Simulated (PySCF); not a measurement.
Ga(H)2(F)(MeCN) (C2H5FGaN), SMILES CC#N.[F][GaH2] (of its parts, which are bonded in the computed structure), neutral, multiplicity 1.

Geometry: ωB97X-D3(BJ)/def2-SVP. The structure was generated by enumeration; whether it is a known compound was not checked.

All values below come from TDDFT-M06-2X/def2-SVPD in PySCF 2.14.0.

Vertical excitations. Gas-phase values at a fixed geometry.

Computed excitation energies, oscillator strengths and character:
```tsv
state	energy (eV)	λ (nm)	f	main pairs
S1	6.51	190	0.000	HOMO→LUMO+1 83 %
S2	7.00	177	0.106	HOMO→LUMO+2 97 %
S3	7.05	176	0.030	HOMO→LUMO 59 %, HOMO→LUMO+4 26 %
S4	7.23	171	0.010	HOMO−4→LUMO+2 23 %, HOMO−5→LUMO+1 22 %, HOMO→LUMO 19 %, HOMO→LUMO+3 8 %
S5	7.45	167	0.003	HOMO→LUMO+3 32 %, HOMO→LUMO+4 29 %, HOMO−4→LUMO+2 9 %, HOMO→LUMO+1 7 %
S6	7.94	156	0.083	HOMO→LUMO+3 40 %, HOMO→LUMO+5 34 %, HOMO→LUMO+4 10 %, HOMO→LUMO 7 %
S7	8.11	153	0.090	HOMO→LUMO+5 31 %, HOMO→LUMO+6 24 %, HOMO−1→LUMO+2 11 %, HOMO→LUMO+3 11 %
S8	8.19	151	0.036	HOMO−1→LUMO+1 89 %
S9	8.42	147	0.031	HOMO−1→LUMO+2 25 %, HOMO−5→LUMO+1 18 %, HOMO−4→LUMO+1 12 %, HOMO−5→LUMO+2 10 %
S10	8.42	147	0.013	HOMO−5→LUMO+2 25 %, HOMO−4→LUMO+1 21 %, HOMO−5→LUMO+1 14 %, HOMO−2→LUMO+1 13 %
T1	6.36	195	0	HOMO→LUMO+1 72 %, HOMO→LUMO+4 12 %
T2	6.45	192	0	HOMO→LUMO+2 47 %, HOMO−5→LUMO+2 23 %, HOMO−4→LUMO+1 14 %
T3	6.83	181	0	HOMO→LUMO+4 46 %, HOMO→LUMO 14 %, HOMO→LUMO+1 13 %, HOMO→LUMO+6 12 %
T4	6.94	179	0	HOMO→LUMO+2 45 %, HOMO−4→LUMO+1 29 %, HOMO−5→LUMO+2 8 %
```
Triplets are in the Tamm–Dancoff approximation, which puts them higher than full response would, so one can lie above its singlet here.
